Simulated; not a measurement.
All-electron atom: Mg4+ in [He] 2s2 2p4. Calculated with a radial shooting solver on a logarithmic mesh with Libxc functionals: scalar-relativistic Kohn-Sham, HCTH/407, spin-polarised, spherical densities, finite nucleus; open shells are filled with parallel spins first; Fermi nuclear charge, rms radius 3.057 fm.

Local quantities along the radius. ELF = 1/(1 + alpha^2) is the electron localisation function; alpha = (tau - tau_W)/tau_unif compares the Pauli kinetic energy density with that of the uniform gas (summed over spins); -r V(r) is the screened charge that the Kohn-Sham potential of spin up presents (atomic units); s = |grad rho|/(2 (3 pi^2)^(1/3) rho^(4/3)) is the reduced gradient; r v_xc is r times the local exchange-correlation potential of spin up (hartree bohr). tau is taken from the large components.

r (bohr)	ELF	alpha	-r V(r)	s	r v_xc
0.00837	1.000	0.006707	11.78	0.4138	-0.07877
0.009287	1.000	0.006899	11.75	0.4153	-0.08780
0.01022	1.000	0.007103	11.73	0.4172	-0.09689
0.01134	1.000	0.007358	11.70	0.4197	-0.1076
0.01249	1.000	0.007630	11.67	0.4225	-0.1183
0.01385	1.000	0.007972	11.63	0.4261	-0.1309
0.01525	1.000	0.008339	11.60	0.4299	-0.1434
0.01692	1.000	0.008804	11.55	0.4348	-0.1581
0.01863	1.000	0.009308	11.51	0.4399	-0.1726
0.02067	1.000	0.009952	11.45	0.4463	-0.1895
0.02275	1.000	0.01066	11.40	0.4530	-0.2061
0.02525	1.000	0.01157	11.33	0.4613	-0.2253
0.02779	1.000	0.01259	11.27	0.4699	-0.2440
0.03083	1.000	0.01393	11.19	0.4806	-0.2654
0.03394	1.000	0.01545	11.11	0.4917	-0.2860
0.03766	1.000	0.01750	11.02	0.5055	-0.3093
0.04146	1.000	0.01988	10.93	0.5199	-0.3315
0.046	0.999	0.02316	10.82	0.5377	-0.3562
0.05063	0.999	0.02708	10.71	0.5564	-0.3792
0.05618	0.999	0.03266	10.58	0.5795	-0.4042
0.06185	0.998	0.03954	10.45	0.6038	-0.4270
0.06862	0.998	0.04970	10.31	0.6340	-0.4510
0.07554	0.996	0.06273	10.16	0.6657	-0.4719
0.08382	0.993	0.08280	9.996	0.7048	-0.4926
0.09226	0.988	0.1096	9.834	0.7457	-0.5093
0.1024	0.977	0.1528	9.647	0.7951	-0.5236
0.1127	0.957	0.2129	9.464	0.8450	-0.5324
0.125	0.911	0.3126	9.254	0.9015	-0.5360
0.1376	0.829	0.4536	9.047	0.9521	-0.5329
0.1527	0.681	0.6843	8.809	0.9966	-0.5226
0.1681	0.505	0.9898	8.578	1.015	-0.5086
0.1865	0.333	1.416	8.320	0.9921	-0.4951
0.2053	0.230	1.828	8.088	0.9153	-0.4962
0.2278	0.181	2.130	7.850	0.7723	-0.5223
0.2508	0.180	2.135	7.633	0.6119	-0.5584
0.2783	0.227	1.844	7.398	0.4562	-0.6072
0.3063	0.322	1.452	7.181	0.3621	-0.6619
0.3399	0.470	1.063	6.939	0.3211	-0.7192
0.3741	0.611	0.7974	6.713	0.3278	-0.7712
0.4151	0.730	0.6082	6.468	0.3671	-0.8239
0.457	0.800	0.4999	6.242	0.4219	-0.8631
0.5071	0.844	0.4298	6.000	0.4953	-0.8921
0.5582	0.865	0.3942	5.787	0.5750	-0.9074
0.6193	0.875	0.3784	5.574	0.6766	-0.9129
0.6817	0.873	0.3811	5.397	0.7895	-0.9076
0.7564	0.860	0.4028	5.225	0.9409	-0.8860
0.8327	0.836	0.4431	5.072	1.118	-0.8410
0.9239	0.790	0.5162	4.894	1.367	-0.7500
1.017	0.720	0.6234	4.719	1.667	-0.6300
1.128	0.606	0.8069	4.550	2.099	-0.5008
1.242	0.463	1.077	4.451	2.643	-0.4242
1.378	0.291	1.562	4.412	3.481	-0.3991
1.517	0.155	2.333	4.417	4.621	-0.4111
1.684	0.063	3.863	4.425	6.510	-0.4225
1.853	0.022	6.611	4.393	9.249	-0.3925
2.056	0.006	12.88	4.310	14.08	-0.3096
2.263	0.001	25.91	4.217	21.60	-0.2165

On this mesh the ELF has minima near r = 0.25 bohr, which separate the shells, and maxima near 0.62 (0.87).

Time and hardware: the calculation behind this needed 0.19 s of wall time on one thread (processor not recorded).
